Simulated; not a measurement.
Task: Coulomb parameter of the 4f shell of the ytterbium ion Yb2+ in the model configuration [Xe] 4f13 6p1, as a second difference U = [E(n + 0.25) + E(n - 0.25) - 2 E(n)] / (0.25)^2 with all orbitals relaxed. "Bare": the charge of the atom changes with n. "Screened": the 6p shell takes up the change at fixed total charge, which measures U(4f,4f) + U(6p,6p) - 2 U(4f,6p). Method: scalar-relativistic Kohn-Sham, PBE, spin-unpolarised, spherical densities, point nucleus; computed with a radial shooting solver on a logarithmic mesh with Libxc functionals. Estimate both.

Result: U(bare) = 18.639 eV, U(screened by 6p) = 9.206 eV, against the Slater integral F0(4f,4f) = 34.711 eV with frozen orbitals.

Timing: 5 timed runs behind this took 0.18 to 0.2 s of wall time each (median 0.18 s), on one thread (processor not recorded).
